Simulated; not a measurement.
Es4+, 95 electrons, occupied as [Hg] 5f9 6p5.5 6f0.5 (fractional occupations, a model configuration). All-electron calculation, scalar-relativistic Kohn-Sham, PBEsol, spin-polarised, spherical densities, finite nucleus; open shells are filled with parallel spins first (spin-orbit coupling, left out, can overturn this in heavy ions); Fermi nuclear charge, rms radius 5.85 fm (estimated from 0.836 A^(1/3) + 0.57 fm). Program: a radial shooting solver on a logarithmic mesh with Libxc functionals.

Radial electron density D(r) = 4 pi r^2 rho(r):

```
   r/bohr * D(r) (the largest magnitude, 199, reaches the edge; | marks zero)
 0.001127 |         *
 0.001551 |              *
 0.002136 |                    *
 0.002942 |                          *
 0.004052 |                                 *
  0.00558 |                                      *
 0.007684 |                                        *
  0.01058 |                                     *
  0.01457 |                                  *
  0.02007 |                                     *
  0.02764 |                                               *
  0.03806 |                                                      *
  0.05241 |                                               *
  0.07218 |                                           *
   0.0994 |                                                    *
   0.1369 |                                             *
   0.1885 |                                 *
   0.2596 |                                       *
   0.3575 |                          *
   0.4923 |             *
    0.678 |            *
   0.9337 |       *
    1.286 |   *
    1.771 | *
    2.438 *
    3.358 *
    4.625 *
    6.369 *
     8.77 *
```

D(r) has 4 maxima, at r = 0.00732, 0.0381, 0.108, 0.260 bohr, and minima at 0.0153, 0.0672, 0.187 bohr, inside which lie 1.81, 10.75, 30.24 electrons.

The calculation behind this took 0.45 s of wall time on one thread (processor not recorded).
